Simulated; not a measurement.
C₃H₉BO₃, charge -1, doublet, geometry from GFN2-xTB (a state made from the parent by changing its charge; the spin is typed, not shown lowest) (a gas-phase anion, which may not be bound at this level). Base run: MP2/STO-3G.

Input for the program:
Input:
```yaml
crystal:
  periodic: [false, false, false]
  atoms:
    - {symbol: B, position_ang: [-0.66990776, 0.18004961, 0.46643126]}
    - {symbol: O, position_ang: [0.22168011, 1.26273972, 1.00147056]}
    - {symbol: C, position_ang: [1.10478277, 1.88906279, 0.14063621]}
    - {symbol: H, position_ang: [0.57760150, 2.44116005, -0.65387839]}
    - {symbol: H, position_ang: [1.70704479, 2.60807357, 0.72119303]}
    - {symbol: H, position_ang: [1.79116447, 1.18572815, -0.35746860]}
    - {symbol: O, position_ang: [-0.23140372, -1.20330819, 0.90544019]}
    - {symbol: C, position_ang: [1.11235935, -1.51523474, 0.74394406]}
    - {symbol: H, position_ang: [1.75926816, -0.84975941, 1.33756119]}
    - {symbol: H, position_ang: [1.28280208, -2.55124676, 1.08298352]}
    - {symbol: H, position_ang: [1.43446658, -1.44272413, -0.30934869]}
    - {symbol: O, position_ang: [-0.68767991, 0.28109291, -1.07353378]}
    - {symbol: C, position_ang: [-1.36956050, -0.71202348, -1.72550649]}
    - {symbol: H, position_ang: [-1.17437162, -1.70688106, -1.29630797]}
    - {symbol: H, position_ang: [-2.46928994, -0.55620892, -1.69318305]}
    - {symbol: H, position_ang: [-1.06540902, -0.72341251, -2.78516566]}
basis:
  gaussian:
    orbitals: STO-3G
total_charge: -1
magnetization: {spin_polarized: true, initial_magnetization: 1}
correlation: {method: mp2}
```

The base run was repeated with changes; each row names its change, and settings that it needs were set with it.

```csv
change,ΔE vs base (kcal/mol),SCF-reference <S^2>
base,0.000,0.753
charge = 1; multiplicity = 2,…,…
charge = 0; multiplicity = 3,-16.89,2.006
charge = -1; multiplicity = 4,250.3,3.758
charge = -1; multiplicity = 6,499.3,8.763
charge = 0; multiplicity = 1,…,0.000
charge = -2; multiplicity = 1,363.8,0.000
```

Complete the blanks.


- charge = 1; multiplicity = 2, ΔE vs base (kcal/mol): 52.43
- charge = 1; multiplicity = 2, SCF-reference <S^2>: 1.339
- charge = 0; multiplicity = 1, ΔE vs base (kcal/mol): -98.1

All states are at the same geometry, so the differences are vertical. Another spin state of an ion may lie lower. Anions depend strongly on diffuse functions, and one that lies above the neutral species isn't bound at this level. A row whose <S^2> is well above S(S+1) is a mixture of spin states.
